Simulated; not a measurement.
The numbers below are computed, except where a source is named.
Cm2+, configuration [Rn] 5f8 (the NIST ground configuration). Code: a radial shooting solver on a logarithmic mesh with Libxc functionals. Model: scalar-relativistic Kohn-Sham, LDA (Slater exchange, Perdew-Wang correlation), spin-polarised, spherical densities, finite nucleus; open shells are filled with parallel spins first (spin-orbit coupling, left out, can overturn this in heavy ions); Fermi nuclear charge, rms radius 5.8153 fm.

X-ray form factor f0, the Fourier transform of the density (f0(0) = 94):

sin(theta)/lambda (1/angstrom)  f0 (electrons)
0.05                                    92.999
0.1                                     90.210
0.15                                    86.165
0.2                                     81.489
0.25                                    76.706
0.3                                     72.149
0.4                                     64.204
0.5                                     57.749
0.6                                     52.379
0.8                                     43.818
1                                       37.336
1.25                                    31.101
1.5                                     26.092
2                                       18.852

Timing: the calculation behind this needed 0.28 s (wall time) on one thread (processor not recorded).
